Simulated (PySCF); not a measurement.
## How methods differ on the ionisation energy of Fr

Fr [Rn] 7s1 (2S) → Fr⁺ [Rn] (1S), as a difference of total energies. Computed with PySCF 2.14 in aug-cc-pwCVTZ-X2C, with the spin-free X2C one-electron Hamiltonian (Gaussian nucleus). Correlated levels: valence and next inner shell: [Xe] 4f14 5d10 frozen. The calculations carry no spin-orbit coupling.

```json
{"method": "UHF", "ionisation energy (eV)": "3.576", "error (eV)": "-0.497"}
{"method": "MP2 (valence and next inner shell)", "ionisation energy (eV)": "3.964", "error (eV)": "-0.109"}
{"method": "SCS-MP2 (valence and next inner shell)", "ionisation energy (eV)": "3.884", "error (eV)": "-0.189"}
{"method": "CCSD (valence and next inner shell)", "ionisation energy (eV)": "3.960", "error (eV)": "-0.113"}
{"method": "CCSD(T) (valence and next inner shell)", "ionisation energy (eV)": "3.995", "error (eV)": "-0.078"}
```

Reference: 4.073 eV (measured; NIST Atomic Spectra Database, ionization energies).

Errors of the correlated levels include the incompleteness of this basis and the frozen core.
